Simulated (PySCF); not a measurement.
Level of theory: B3LYP-D3(BJ)/def2-TZVP // PBE0-D3(BJ)/def2-SVP (PySCF). Gas-phase values, no solvent. One relaxed conformer stands for a flexible species; it need not be the lowest. B3LYP has the VWN-RPA correlation part, as in Gaussian. Delta-SCF ions had no search for a lower state. Excitations are Tamm–Dancoff values on a coarser integration grid. The basis has no diffuse functions, so Rydberg states are missing or too high.

Reference species: [Al(CH3)3(NH3)] (neutral, multiplicity 1).

```yaml
T1 excitation (TDA): 5.19 eV
vertical ionisation energy (Delta-SCF): 8.67 eV
HOMO: -6.56 eV
```

Changed species: [Al(CH3)3(O(CH3)2)] (adduct with O(CH3)2; the reference has adduct with NH3).

Problem. What does the change do to the T1 excitation (TDA), vertical ionisation energy (Delta-SCF) and HOMO?

Solution. the T1 excitation (TDA) increases by 0.72 eV, to 5.91 eV; the vertical ionisation energy (Delta-SCF) decreases by 0.05 eV, to 8.62 eV; the HOMO stays essentially unchanged.
